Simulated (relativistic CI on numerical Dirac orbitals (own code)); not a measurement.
Md LXXVIII: computed level list

Method of calculation: Dirac-Coulomb-Breit CI, KLI orbitals optimised for each configuration, model QED, unscaled Slater integrals (own radial code, finite nucleus).

Configuration list (outside the closed core [Ne]): 3s²3p⁶3d⁶, 3s²3p⁵3d⁷, 3s²3p⁴3d⁸, 3s3p⁶3d⁷, 3p⁶3d⁸, 3s3p⁵3d⁸, 3s²3p⁶3d⁵4s, 3s²3p⁶3d⁵4p, 3s²3p⁴3d⁷4s, 3s²3p⁶3d⁵4d, 3s²3p⁵3d⁶4s, 3s²3p⁶3d⁵4f, 3s²3p⁶3d⁴4s², 3s²3p⁶3d⁵5s, 3s3p⁶3d⁶4s, 3s²3p⁵3d⁵4s². Levels of other configurations are missing.

```
No.  Configuration  Term  J   E (eV)    %  Next component (%)  Landé g  Lifetime (s)
 41      3s²3p⁵3d⁷   ³P°  1   897.88   33              28 ¹P°    1.140      1.19e-13
 42      3s²3p⁶3d⁶    ³P  1   909.62   55               45 ⁵D    1.479      1.11e-09
 43      3s²3p⁶3d⁶    ¹G  4   925.12   32               25 ³F    1.020      1.69e-09
 44      3s²3p⁶3d⁶    ¹D  2   935.26   25               25 ³P    1.146      1.72e-09
 45      3s²3p⁶3d⁶    ³F  3   938.99   35               22 ¹F    1.053      1.76e-09
 46      3s²3p⁵3d⁷   ⁵G°  5  1093.02   58              16 ⁵F°    1.216      2.53e-12
 47      3s²3p⁵3d⁷   ³H°  6  1098.31   35              35 ⁵G°    1.158      2.91e-12
 48      3s²3p⁵3d⁷   ⁵F°  4  1107.00   30              21 ³G°    1.194      1.08e-12
 49      3s²3p⁵3d⁷   ⁵D°  3  1114.12   21              18 ³F°    1.145      1.01e-12
 50      3s²3p⁵3d⁷   ³D°  2  1114.35   38              21 ⁵D°    1.258      7.46e-13
 51      3s²3p⁵3d⁷   ³I°  7  1118.51  100                        1.119      3.27e-12
 52      3s²3p⁵3d⁷   ⁵D°  4  1118.94   45              25 ³G°    1.261      9.65e-13
 53      3s²3p⁵3d⁷   ³P°  1  1119.96   56              20 ⁵D°    1.507      7.25e-13
 54      3s²3p⁵3d⁷   ⁵S°  2  1127.93   25              21 ³F°    1.288      7.87e-13
 55      3s²3p⁵3d⁷   ³F°  4  1130.36   32              16 ³G°    1.167      3.24e-13
 56      3s²3p⁵3d⁷   ³H°  5  1131.83   40              37 ³G°    1.121      3.38e-13
 57      3s²3p⁵3d⁷   ³D°  3  1135.96   25              22 ⁵D°    1.336      2.41e-13
 58      3s²3p⁵3d⁷   ³D°  3  1137.39   39              32 ³F°    1.106      6.43e-13
 59      3s²3p⁵3d⁷   ³G°  5  1138.43   53              29 ¹H°    1.100      7.72e-13
 60      3s²3p⁵3d⁷   ¹G°  4  1140.01   43              28 ³G°    1.072      7.79e-13
 61      3s²3p⁵3d⁷   ³H°  6  1141.01   61              33 ¹I°    1.093      2.58e-13
 62      3s²3p⁵3d⁷   ³F°  2  1150.23   41              19 ³D°    0.959      2.18e-13
 63      3s²3p⁵3d⁷   ³D°  1  1152.96   52              20 ¹P°    0.751      2.21e-13
 64      3s²3p⁵3d⁷   ³D°  2  1165.27   45              17 ³F°    1.062      4.13e-13
 65      3s²3p⁵3d⁷   ³P°  0  1168.92   60              39 ⁵D°               1.28e-13
 66      3s²3p⁵3d⁷   ³G°  3  1170.04   28              20 ³D°    1.111      1.61e-13
 67      3s²3p⁵3d⁷   ³P°  2  1172.58   21              21 ⁵D°    1.304      1.41e-13
 68      3s²3p⁵3d⁷   ³F°  3  1173.82   41              23 ³G°    1.111      1.57e-13
 69      3s²3p⁵3d⁷   ³G°  5  1177.62   42              33 ¹H°    1.075      1.22e-13
 70      3s²3p⁵3d⁷   ³F°  4  1178.96   48              23 ³G°    1.117      1.25e-13
 71      3s²3p⁵3d⁷   ³P°  1  1183.37   34              27 ³D°    1.180      2.42e-13
 72      3s²3p⁵3d⁷   ¹G°  4  1188.87   48              37 ³G°    1.022      2.03e-13
 73      3s²3p⁵3d⁷   ³D°  2  1189.50   39              20 ³P°    1.124      2.25e-13
 74      3s²3p⁵3d⁷   ¹F°  3  1193.04   47              17 ³G°    1.019      2.89e-13
 75      3s²3p⁵3d⁷   ³D°  1  1196.16   53              16 ³P°    1.016      1.59e-13
 76      3s²3p⁵3d⁷   ³P°  0  1196.56   93               6 ¹S°               5.30e-13
 77      3s²3p⁵3d⁷   ³F°  3  1199.09   40              30 ¹F°    1.052      1.61e-13
 78      3s²3p⁵3d⁷   ³D°  1  1199.50   34              34 ³P°    1.158      2.14e-13
 79      3s²3p⁵3d⁷   ³D°  2  1205.86   44              24 ³F°    1.017      1.30e-13
 80      3s²3p⁶3d⁶    ³P  0  1231.04   62               20 ¹S               9.57e-10
 81      3s²3p⁵3d⁷   ⁵G°  4  1413.45   30              26 ³F°    1.157      6.61e-13
 82      3s²3p⁵3d⁷   ³D°  3  1421.63   27              26 ⁵F°    1.249      6.29e-13
 83      3s²3p⁵3d⁷   ³P°  2  1425.17   24              21 ⁵P°    1.474      5.09e-13
 84      3s²3p⁵3d⁷   ³H°  6  1430.98   37              32 ³I°    1.063      6.65e-13
 85      3s²3p⁵3d⁷   ⁵D°  1  1434.29   39              30 ³D°    1.018      2.43e-13
 86      3s²3p⁵3d⁷   ³G°  5  1434.93   40              33 ³H°    1.100      6.03e-13
 87      3s²3p⁵3d⁷   ³F°  2  1443.87   31              22 ³D°    0.996      2.87e-13
 88      3s²3p⁵3d⁷   ³G°  3  1444.22   44              18 ³D°    0.991      2.66e-13
 89      3s²3p⁵3d⁷   ³P°  0  1444.60   45              37 ⁵D°               2.66e-13
 90      3s²3p⁵3d⁷   ¹G°  4  1445.62   33              29 ³H°    0.990      2.86e-13
 91      3s²3p⁵3d⁷   ³P°  1  1462.78   27              26 ³S°    1.579      1.55e-13
 92      3s²3p⁵3d⁷   ³D°  2  1465.08   21              21 ⁵D°    1.186      1.68e-13
 93      3s²3p⁵3d⁷   ³G°  4  1466.29   43              24 ³F°    1.068      1.52e-13
 94      3s²3p⁵3d⁷   ³G°  3  1469.93   32              19 ³F°    1.075      1.38e-13
 95      3s²3p⁵3d⁷   ¹H°  5  1471.47   36              29 ³G°    1.039      1.39e-13
 96      3s²3p⁵3d⁷   ³F°  2  1475.04   26              24 ³D°    1.051      1.85e-13
 97      3s²3p⁵3d⁷   ³F°  4  1479.97   62              15 ³G°    1.192      4.83e-13
 98      3s²3p⁵3d⁷   ³G°  3  1482.97   41              25 ¹F°    0.945      1.80e-13
 99      3s²3p⁵3d⁷   ³D°  1  1485.56   51              17 ¹P°    0.663      1.92e-13
100      3s²3p⁵3d⁷   ¹D°  2  1502.13   35              30 ³F°    1.001      2.22e-13
101      3s²3p⁵3d⁷   ³D°  3  1512.86   45              25 ¹F°    1.170      1.47e-13
102      3s²3p⁵3d⁷   ¹P°  1  1534.15   37              28 ³D°    1.081      1.95e-13
103      3s²3p⁴3d⁸    ⁵G  6  1622.73   57               38 ³H    1.228      2.94e-13
104      3s²3p⁴3d⁸    ³F  4  1637.20   47               25 ⁵D    1.232      2.76e-13
105      3s²3p⁴3d⁸    ³D  2  1649.47   33               31 ³P    1.224      2.18e-13
106      3s²3p⁴3d⁸    ³G  5  1657.27   51               34 ⁵F    1.227      1.51e-13
107      3s²3p⁴3d⁸    ³D  3  1669.21   44               25 ³F    1.195      1.49e-13
108      3s²3p⁴3d⁸    ³F  4  1682.54   63               10 ⁵F    1.204      1.94e-13
109      3s²3p⁴3d⁸    ³P  1  1699.67   36               28 ¹P    1.217      1.16e-13
110      3s²3p⁴3d⁸    ³P  2  1700.14   36               34 ¹D    1.202      2.60e-13
```

Energies count from the lowest computed level; ° marks odd parity; lifetimes are radiative, by E1, M1, E2, M2 decay to levels of this space only.

The mean weight of the leading LS term, summed over parents, in these 70 levels is 42 %, and that of the leading jj configuration (from the same eigenvectors) 99 %, so jj coupling describes them better and the LS labels are nominal.

At this charge energies of transitions that change n are usually good to better than 1 %, and those within a shell (Δn = 0) to a few per cent.

LS names give the leading component of a level, which can be under half, so a name can repeat, a term be missing and a line seem to break the LS rules.

Time and hardware: the run behind this needed 1.1 s on one thread (processor not recorded).
